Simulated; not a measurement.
A set of 12 reactions (group exchange), with CCSD(T)/CBS values in kJ/mol:

```csv
reaction,ΔE
`B[SiH2]O` + `OCO` → `BC(O)O` + `O[SiH3]`,-16.7
`C[BH][GeH2][F]` + `N=C1CC1Cl` → `C[BH][GeH2][Cl]` + `N=C1CC1F`,5.6
`[OH][Al]([OH])[SH]` + `CF` → `[OH][Al]([SH])[CH2]F` + H₂O,158.1
`OB/C=N/CS` + `BC=C` → `BC(=C)BO` + `C=NCS`,-6.6
`BN([SiH2][SiH3])[SiH2]Cl` + `O[SiH2][SiH3]` → `O[SiH2][SiH2][SiH2]Cl` + `BN[SiH2][SiH3]`,52.8
`O/C=N/[SiH2]Cl` + `BN` → `NB[SiH2]Cl` + `N=CO`,80.1
`[BH2][GaH][CH2][SiH2]F` + `CCOCN` → `[BH2][GaH][O]CC` + `NCC[SiH2]F`,-59.6
`B[Se]C=O` + `CC[SiH2]C` → `B[SiH](C)CC` + `O=C[SeH]`,123.4
`[NH2][SbH][SiH3]` + BH₃ → `[BH2][SbH][SiH3]` + NH₃,-56.4
`N[SiH2]N` + `C[SiH](N)S` → `C[SiH](N)[SiH2]N` + `NS`,251.2
`C=C[SiH2][GeH3]` + `C=C=C` → `C=C=[CH][GeH3]` + `C=C[SiH3]`,19.0
`C[SiH2]Cl` + `C[SiH2]F` → `C[SiH2][SiH](C)F` + HCl,111.9
```

Computed with an electronic-structure code on PBE0-D4/def2-TZVP structures; ΔE is electronic, products minus reactants. CCSD(T)/CBS is the MP2 limit (def2-TZVPP, def2-QZVPP) plus CCSD(T) − MP2 in def2-TZVPP, frozen cores. This one scheme is used for every species. Double bonds are as drawn, so ΔE can hold a change between cis and trans. DFT in def2-TZVPP. B3LYP here is the variant with VWN-RPA as its local correlation; programs differ in this. def2 core potentials past Kr. For Ga, Ge, Sb, Se outer-core shells are correlated without core-valence functions, which leaves a few kJ/mol of doubt a bond. Scalar relativity is left out up to krypton. Each species was taken in one conformer, which may not be the lowest. Close contacts that the SMILES don't draw, and that count in the energies: O···B 1.66 Å in `BC(O)O`.

(1) Give the mean, mean absolute and largest difference (level minus CCSD(T)/CBS, kJ/mol) for: r2SCAN-D4, B3LYP-D4, ωB97X-V, ωB97M-V, B2PLYP, PBE, B3LYP, HF/def2-TZVPP, MP2/def2-TZVPP, CCSD/def2-TZVPP, CCSD(T)/def2-TZVPP, HF/def2-QZVPP, HF/CBS(def2), MP2/CBS(def2). (An estimate is asked.)

The largest T1 diagnostic in the set is 0.016, for `B[Se]C=O` (customary mark 0.02).

CCSD(T)/CBS is a level of theory with its own doubt, and the functionals carry their triple-zeta basis error, so these figures describe this set and don't rank the functionals.

## Answers

(1) The program gave:
| level | mean | mean absolute | largest |
| --- | --- | --- | --- |
| r2SCAN-D4 | -1.6 | 4.6 | 10.5 |
| B3LYP-D4 | -0.9 | 3.8 | -11.8 |
| ωB97X-V | -1.7 | 3.4 | -11.7 |
| ωB97M-V | 0.0 | 3.9 | -9.1 |
| B2PLYP | 0.8 | 3.3 | 6.0 |
| PBE | -8.2 | 12.0 | -28.5 |
| B3LYP | -1.1 | 4.8 | -14.0 |
| HF/def2-TZVPP | 6.3 | 14.0 | 33.9 |
| MP2/def2-TZVPP | 2.7 | 7.1 | 11.4 |
| CCSD/def2-TZVPP | -0.2 | 2.3 | 5.1 |
| CCSD(T)/def2-TZVPP | -1.0 | 1.6 | -3.8 |
| HF/def2-QZVPP | 6.8 | 14.6 | 34.0 |
| HF/CBS(def2) | 6.8 | 14.7 | 34.0 |
| MP2/CBS(def2) | 3.7 | 7.1 | 15.3 |

Wall times of runs on species here (2 to 16 atoms): PBE0-D4/def2-TZVPP single point (48 runs), 0.2 to 6.5 s each on 2 to 4 threads, plus one NVIDIA H100 GPU for 3 of the runs; r2SCAN-D4/def2-TZVPP single point (48 runs), 0.45 to 9 s each on 2 to 4 threads, plus one NVIDIA H100 GPU for 3 of the runs; wB97X-V/def2-TZVPP single point (48 runs), 0.5 to 17 s each on 2 to 4 threads, plus one NVIDIA H100 GPU for 3 of the runs; wB97M-V/def2-TZVPP single point (48 runs), 0.55 to 23 s each on 2 to 4 threads, plus one NVIDIA H100 GPU for 3 of the runs; PBE0-D4/def2-TZVP relaxation (48 runs), 0.65 s to 2.2 min each on 2 to 4 threads, plus one NVIDIA H100 GPU for 3 of the runs; PBE0-D4/def2-TZVP vibrational analysis (32 runs), 0.8 s to 4.4 min each on 2 to 4 threads. They ran on various AMD EPYC, Arm Neoverse and Intel Xeon processors (where recorded). Some hosts and some GPUs were shared, and the program was a development build.
